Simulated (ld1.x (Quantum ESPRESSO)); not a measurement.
BLYP ultrasoft dataset for lutetium (Lu), scalar-relativistic all-electron reference.

```
Element                 : Lu (Z = 71)
Generator               : ld1.x (Quantum ESPRESSO) 7.5
Type                    : ultrasoft
Functional              : BLYP
Relativity              : scalar-relativistic
Frozen core             : [Kr] 4d10
Valence charge          : 25
Reference configuration : 4f14 5s2 5p6 5d0 6s0 6p0 (charge +3)
Partial waves           : 5s (bound): rcut 1.65, rcutus 2.15 bohr; 6s (bound, empty): rcut 1.65, rcutus 2.15 bohr; 5p (bound): rcut 2.10, rcutus 2.55 bohr; 6p (bound, empty): rcut 2.10, rcutus 2.55 bohr; 5d (bound, empty): rcut 2.15, rcutus 2.45 bohr; 5d channel at -1.3 Ry: rcut 2.15, rcutus 2.45 bohr; 4f (bound): rcut 0.60, rcutus 0.75 bohr; 4f channel at -1.95 Ry: rcut 0.60, rcutus 0.75 bohr
Local potential         : all-electron potential smoothed inside 1.20 bohr (lloc = -1)
Core correction         : none
Augmentation charge     : PSQ, radius 0.60 bohr
```

All-electron outer shells of the reference configuration (BLYP, scalar-relativistic, ld1.x):

| shell | level (eV) | outermost node (bohr) | outermost maximum (bohr) |
| --- | --- | --- | --- |
| 4p | -384.47 | 0.25 | 0.47 |
| 4d | -218.30 | 0.23 | 0.48 |
| 5s | -87.56 | 0.57 | 1.04 |
| 5p | -57.81 | 0.61 | 1.19 |
| 4f | -36.04 | – | 0.47 |
| 5d | -25.18 | 0.68 | 1.67 |
| 6s | -24.96 | 1.39 | 2.65 |
| 6p | -18.62 | 1.64 | 3.16 |

Q: Does the generator finish with these settings?

A: Yes, a potential is produced and its reference levels are reproduced.

Q: Estimate the cutoffs (Ry, on a coarse ladder) from which the occupation-weighted sum of valence levels, in a spherical-Bessel basis at the reference potential, stays within 10 and 1 mRy of its value at 400 Ry.

A: over 300 Ry and over 300 Ry.

Q: What does a ghost test show?

A: Ghost state, extra bound levels that the all-electron valence spectrum of the same l lacks: s at -84.1 eV. A true bound ghost makes a file unfit for plane-wave use.

Q: Is the overlap operator S = 1 + Σ q|β⟩⟨β| positive definite (Bessel basis up to 400 Ry)?

A: Barely: its lowest eigenvalue is 0.005 (s channel).

Q: Which valence shell sets the plane-wave cutoff?

A: 4f: its level needs over 300 Ry to come within 1 mRy, against 15 Ry for 5s.

Test run stopped at test 1 of 7 (negative rho).

Run time: the calculation behind this took 1.5 s of wall time on one thread (processor not recorded).
